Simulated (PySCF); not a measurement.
## Ionisation energy of Fr⁴⁸⁺ by level of theory

Fr⁴⁸⁺ [Kr] 4d3 (4F) → Fr⁴⁹⁺ [Kr] 4d2 (3F), as a difference of total energies. All numbers are calculated (PySCF 2.14, the spin-free X2C one-electron Hamiltonian (Gaussian nucleus), in an even-tempered Gaussian basis (18 s from 5.9 bohr⁻², ratio 2.5; 14 p from 7.6 bohr⁻², ratio 2.5; 8 d from 7.6 bohr⁻², ratio 2.5; 4 f from 33 bohr⁻², ratio 2.7; 3 g from 49 bohr⁻², ratio 2.7)). The calculations carry no spin-orbit coupling.

| method | ionisation energy (eV) |
| --- | --- |
| UHF | 2612.2 |
| TPSS | 2613.2 |
| BP86 | 2613.9 |

Spin-orbit coupling is strong in these open shells (close to jj coupling). The scalar numbers leave it out and a first-order estimate fails, so it can dominate the gap to the real levels.

Breit and QED terms and the two-electron picture change are absent.

For comparison: 2631 ± 4 eV (theoretical estimate listed by NIST; NIST Atomic Spectra Database, ionization energies).
